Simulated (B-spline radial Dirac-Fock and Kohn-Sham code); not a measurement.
## Core and valence levels of Es¹³⁺

System: the Es¹³⁺ ion, configuration [Xe] 4f14 5d10 5f4 6s2 6p2; nuclear rms radius 5.8505 fm (A = 252).

These are calculated numbers from a radial atomic solver; the model is Dirac-Fock ΔSCF + Breit + QED. Electron correlation is not included. Energies are counted from the vacuum level.

All terms are in eV, carry their sign (relaxation lowers the binding energy) and add up to the binding energy; ⟨r⟩ is the mean radius of the orbital in the initial state.

```tsv
subshell	−ε (Koopmans)	relaxation	Breit	self-energy	vacuum polarisation	binding energy	⟨r⟩ (bohr)
K (1s)	139713.6	-106.21	-622.31	-463.34	129.65	138651.4	0.012
L1 (2s)	27251.8	-61.14	-80.45	-79.86	21.85	27052.2	0.050
L2 (2p1/2)	26331.6	-67.60	-133.36	-10.15	3.37	26123.9	0.040
L3 (2p3/2)	20777.4	-59.84	-66.72	-7.43	-0.62	20642.8	0.052
M1 (3s)	7312.8	-32.60	-16.47	-18.76	5.18	7250.1	0.131
M2 (3p1/2)	6892.0	-34.43	-27.62	-2.88	0.89	6827.9	0.123
M3 (3p3/2)	5575.9	-30.20	-12.92	-2.03	-0.20	5530.5	0.143
M4 (3d3/2)	4925.4	-34.19	-11.86	1.12	-0.23	4880.2	0.123
M5 (3d5/2)	4672.4	-32.86	-7.89	0.50	-0.21	4631.9	0.129
N1 (4s)	2168.3	-13.24	-4.00	-5.13	1.43	2147.3	0.284
N2 (4p1/2)	1972.7	-13.52	-6.80	-0.68	0.23	1951.9	0.281
N3 (4p3/2)	1612.4	-11.41	-2.73	-0.46	-0.07	1597.7	0.318
N4 (4d3/2)	1304.7	-11.84	-2.16	0.36	-0.08	1291.0	0.312
N5 (4d5/2)	1240.0	-11.25	-1.17	0.20	-0.07	1227.7	0.323
N6 (4f5/2)	834.3	-12.40	-0.22	0.34	-0.06	821.9	0.306
N7 (4f7/2)	816.6	-12.08	0.23	0.27	-0.06	805.0	0.312
O1 (5s)	695.4	-3.75	-1.00	-1.36	0.38	689.7	0.578
O2 (5p1/2)	611.9	-3.63	-1.65	-0.14	0.05	606.5	0.595
O3 (5p3/2)	517.8	-2.80	-0.58	-0.08	-0.03	514.3	0.667
O4 (5d3/2)	390.8	-2.44	-0.36	0.11	-0.02	388.1	0.718
O5 (5d5/2)	376.1	-2.23	-0.14	0.08	-0.02	373.7	0.741
O6,7 (5f)	235.3	-1.41	0.11	0.07	-0.02	234.1	0.888
P1 (6s)	272.2	-0.56	-0.28	-0.39	0.11	271.1	1.131
P2,3 (6p)	226.5	-0.37	-0.26	-0.02	0.00	225.9	1.320
```

For the deepest level, K (1s), the Breit terms make up -0.449 % of the binding energy, QED -0.241 % and orbital relaxation -0.077 %.

Going to the tabulated ground configuration of the next ion removes an electron from P2,3 (6p), computed at 225.9 eV. NIST lists 252 ± 12 eV as the ionisation energy of this species (theoretical), +26.12 eV from the computed value. Where a p, d or f shell is open in either ion the computed value averages over both j values and all terms, while the table refers to the lowest levels; that difference holds spin-orbit splitting (largest in heavy or highly charged ions), term energies where several electrons share open shells, and correlation, and it can reach 10 % or more.
